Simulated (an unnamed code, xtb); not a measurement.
PBE against PBE0 for CH6OSi (SMILES CO[SiH3]), multiplicity 1. Each level is taken at its own relaxed geometries (xtb for GFN2-xTB; the unnamed code for the rest; where no basis is named, def2-TZVP; correlated levels with the program's default frozen cores; DFT functionals carry a dispersion term only where D3 is named).

The structure compared is the lowest at PBE0 among those that both levels reach and that pass the checks made (modes over 15 cm⁻¹, clear bonding, no singlet with degenerate open orbitals and, where defined, T1 under 0.022 for singlets or 0.03 for open shells and <S²> within 0.1 of the pure value). Its geometry at PBE0:

```xyz
9

C      1.3443     0.0842     0.2111
O      0.2634     0.3945    -0.6367
Si    -1.2845    -0.0307    -0.2908
H      1.4563    -0.9989     0.3403
H      2.2573     0.4739    -0.2420
H      1.2248     0.5427     1.1998
H     -1.4158    -1.5102    -0.1680
H     -2.1165     0.4679    -1.4093
H     -1.7291     0.5765     0.9955
```
Charge 0, spin multiplicity 1.

```csv
quantity,GFN2-xTB,PBE,PBE0,MP2
Cs saddle (mode on H atoms) above the Cs minimum (kcal/mol),-,___,1.2,-
mean C–H bond (Å),1.093,___,1.095,1.092
mean O–C bond (Å),1.393,___,1.408,1.421
mean O–Si bond (Å),1.621,___,1.642,1.650
mean Si–H bond (Å),1.462,___,1.487,1.479
highest mode (cm⁻¹),2987,___,3122,3170
harmonic zero-point energy (kcal/mol),40.61,___,42.08,42.91
```

Question: Estimate the withheld PBE values from the levels shown.

Answer: 
- Cs saddle (mode on H atoms) above the Cs minimum (kcal/mol), PBE: 1.3
- mean C–H bond (Å), PBE: 1.102
- mean O–C bond (Å), PBE: 1.425
- mean O–Si bond (Å), PBE: 1.661
- mean Si–H bond (Å), PBE: 1.497
- highest mode (cm⁻¹), PBE: 3034
- harmonic zero-point energy (kcal/mol), PBE: 40.71

PBE − PBE0: Cs saddle (mode on H atoms) above the Cs minimum (kcal/mol) +0.1; mean C–H bond (Å) +0.008; mean O–C bond (Å) +0.017; mean O–Si bond (Å) +0.019; mean Si–H bond (Å) +0.010; highest mode (cm⁻¹) -87; harmonic zero-point energy (kcal/mol) -1.37.

A dash: that level gave no like point that passes the checks.

Energy differences are electronic, without zero-point terms. The ab initio and DFT runs are restricted. MP2 started from a stationary point reached with PBE0/def2-TZVP. Only some starts were tried; other isomers or loose complexes may lie lower. Modes are matched by rank, not by symmetry. 

PBE0 is itself an approximate functional, so these are differences between two approximations. Differences are taken before rounding.
Bonds are judged by distance (1.2 times the sum of covalent radii, 1.32 for bridging hydrogen, 1.5 where pieces are held stiffly; atoms across a flat four-ring of two O, N, S or halogen bridges, and doubly bridged s-block atoms, are not joined).
